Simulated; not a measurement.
The same substitution along the group F, Cl, Br.

Isolated molecules relaxed with PBE0-D4/def2-TZVP; ΔE leaves out vibrations. CBS: MP2 limit from def2 TZ/QZ plus the TZ coupled-cluster correction, frozen cores. This one scheme is used for every species. Functionals use def2-TZVPP. For Br, Se outer-core shells are correlated without core-valence functions, which leaves a few kJ/mol of doubt a bond. Scalar relativity is left out up to krypton. Each species was taken in one conformer, which may not be the lowest.

| reaction | ωB97X-V (kJ/mol) | CCSD(T)/def2-SVP (kJ/mol) | B2PLYP (kJ/mol) | CCSD(T)/CBS(def2) (kJ/mol) |
| --- | --- | --- | --- | --- |
| `O=CBF` + H₂Se → `O=C[SeH]` + `BF` | -7 | 5 | -15 | -8 |
| `O=CBCl` + H₂Se → `O=C[SeH]` + `BCl` | -7 | 5 | -14 | -7 |
| `O=CBBr` + H₂Se → `O=C[SeH]` + `BBr` | -6 | 6 | -12 | -6 |

Largest T1 diagnostic: 0.016, for `O=CBCl`.

Wall-clock times of runs on species here: PBE0-D4/def2-TZVP vibrational analysis (8 runs), 2.1 s to 4.5 min each. They ran on 2 threads of various AMD EPYC, Arm Neoverse and Intel Xeon processors (where recorded). Some shared hosts; development build.
